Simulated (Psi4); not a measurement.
C$_{6}$H$_{8}$ (SMILES C1=CCCC=C1), singlet, geometry from GFN2-xTB. Base run: SVWN/6-31G (Psi4 1.11).

The Psi4 input:
```
memory 2 GB

molecule mol {
0 1
  C     0.334154   -1.320949    0.370251
  C     1.346413   -0.526377    0.030314
  C     1.121701    0.886668   -0.215467
  C    -0.113014    1.353231   -0.386841
  C    -1.292706    0.425692   -0.374388
  C    -1.049167   -0.767555    0.550070
  H     0.484302   -2.368487    0.586877
  H     2.353911   -0.904353   -0.062995
  H     1.982519    1.537378   -0.262315
  H    -0.300205    2.395361   -0.600687
  H    -1.456725    0.070233   -1.399832
  H    -2.194820    0.957874   -0.067789
  H    -1.797450   -1.540659    0.367281
  H    -1.155821   -0.451608    1.595820
}

set basis 6-31g
set reference rks

energy('svwn')
print_variables()
```

Variants of this job, named by their change:

| change | ΔE vs base (µEh) | SCF cycles | grid points | basis functions |
|---|---|---|---|---|
| base | 0.0 | 9 | 294434 | 70 |
| scf_initial_accelerator = none | 0.0 | 9 | 294434 | 70 |
| cholesky_tolerance = 1e-6 (with scf_type cd) | 51.6 | 9 | 294434 | 70 |
| scf_type = direct | 53.3 | 11 | 294434 | 70 |
| dft_pruning_scheme = treutler | -1.4 | 9 | 159518 | 70 |
| guess = gwh | 0.0 | 10 | 294434 | 70 |
| dft_radial_points = 99 | 0.0 | 9 | 386996 | 70 |
| damping_percentage = 50 | 3.7 | 49 | 294434 | 70 |
| d_convergence = 1e-8 | 0.0 | 11 | 294434 | 70 |
| basis_guess = sto-3g | 0.0 | 7 | 294434 | 70 |
| puream = true | -83.8 | 9 | 294434 | 70 |
| dft_basis_tolerance = 1e-8 | 0.0 | 9 | 291481 | 70 |
| e_convergence = 1e-8 | 0.0 | 9 | 294434 | 70 |
